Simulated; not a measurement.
Reactions of `FC[SiH](S)Cl`.

Isolated molecules relaxed with PBE0-D4/def2-TZVP; ΔE leaves out vibrations. CBS: MP2 limit from def2 TZ/QZ plus the TZ coupled-cluster correction, frozen cores. This one scheme is used for every species. Functionals use def2-TZVPP. B3LYP here is the variant with VWN-RPA as its local correlation; programs differ in this. Each species was taken in one conformer, which may not be the lowest.

| reaction | PBE-D4 (kJ/mol) | B3LYP-D4 (kJ/mol) |
| --- | --- | --- |
| `FC[SiH](S)Cl` → `FCS` + `[SiH]Cl` | 275 | 271 |
| `FC[SiH](S)Cl` + H₂O → `O[SiH](Cl)CF` + H₂S | -33 | -47 |
| `FC[SiH](S)Cl` + H₂ → `FC[SiH2]S` + HCl | 80 | 79 |
| `FC[SiH](S)Cl` + CH₃OH → `CO[SiH](S)Cl` + `CF` | -111 | -126 |

Give the CCSD(T)/CBS values in the same order. (Estimate.)

The program gave: 282, -43, 79, -126 kJ/mol.

Largest T1 diagnostic: 0.013, for `[SiH]Cl`.

Wall-clock times of runs on species here: PBE0-D4/def2-TZVP vibrational analysis (10 runs), 0.15 s to 2.1 min each. They ran on 2 threads of various AMD EPYC and Arm Neoverse processors (where recorded), plus one NVIDIA H100 GPU for one of the runs. Some shared hosts and GPUs; development build.
